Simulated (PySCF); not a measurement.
Intended: CHN, charge -1, doublet, geometry from GFN2-xTB (a state made from the parent by changing its charge; the spin is typed, not shown lowest), B3LYP/def2-SVPD, IEF-PCM(water) in PySCF.

Here is a job for PySCF.
```python
from pyscf import gto, scf, dft, solvent

mol = gto.M(
    atom='''
C    -0.468911    0.310351   -0.080898
N     0.619490   -0.224599    0.072865
H    -1.522963   -0.289913   -0.024669
''',
    basis='def2-svpd',
    charge=-1,
    spin=1,
    verbose=4,
)

mf = dft.UKS(mol)
mf.xc = 'b3lyp'
mf = mf.PCM()
mf.with_solvent.method = 'IEFPCM-SMD'
mf.with_solvent.eps = 78.3553
mf.kernel()
```

The log (banner, timings and long lists left out):

```
level_shift factor = 0
DIIS = <class 'pyscf.scf.diis.CDIIS'>
diis_start_cycle = 1
diis_space = 8
diis_damp = 0
SCF conv_tol = 1e-09
SCF conv_tol_grad = None
SCF max_cycles = 50
direct_scf = True
direct_scf_tol = 1e-13
number electrons alpha = 8  beta = 7
XC library pyscf.dft.libxc version 7.1.2
    S. Lehtola, C. Steigemann, M. J. T. Oliveira, and M. A. L. Marques,  SoftwareX 7, 1–5 (2018)
XC functionals = b3lyp
    P. J. Stephens, F. J. Devlin, C. F. Chabalowski, and M. J. Frisch,  J. Phys. Chem. 98, 11623 (1994)
radial grids:
    Treutler-Ahlrichs [JCP 102, 346 (1995); DOI:10.1063/1.469408] (M4) radial grids

becke partition: Becke, JCP 88, 2547 (1988); DOI:10.1063/1.454033
pruning grids: <function nwchem_prune>
grids dens level: 3
symmetrized grids: False
atomic radii adjust function: <function treutler_atomic_radii_adjust>
small_rho_cutoff = 0
******** <class 'pyscf.solvent.pcm.PCM'> (In testing) ********

WARN: PCM is an experimental feature. It is still in testing.
Features and APIs may be changed in the future.

lebedev_order = 29 (302 grids per sphere)
eps = 78.3553
frozen = False
Set gradient conv threshold to 3.16228e-05
tot grids = 37832
Traceback (most recent call last):
  File "input.py", line 20, in <module>
  File "<string>", line 2, in kernel
  File "site-packages/pyscf/scf/hf.py", line 2099, in scf
  File "site-packages/pyscf/scf/hf.py", line 132, in kernel
  File "site-packages/pyscf/solvent/_attach_solvent.py", line 88, in get_veff
  File "site-packages/pyscf/solvent/ddcosmo.py", line 764, in kernel
  File "site-packages/pyscf/solvent/pcm.py", line 470, in _get_vind
  File "site-packages/pyscf/solvent/pcm.py", line 445, in build
RuntimeError: Unknown implicit solvent model: IEFPCM-SMD
```

**Question.** What went wrong, and how is it mended?

**Answer.** The model's name is misspelt. The program stops before any SCF cycle: `RuntimeError: Unknown implicit solvent model: IEFPCM-SMD`. Mend: 'IEF-PCM'.
```diff
 mf = mf.PCM()
-mf.with_solvent.method = 'IEFPCM-SMD'
+mf.with_solvent.method = 'IEF-PCM'
 mf.with_solvent.eps = 78.3553
```
The mended run converges to -93.42545 Eh.
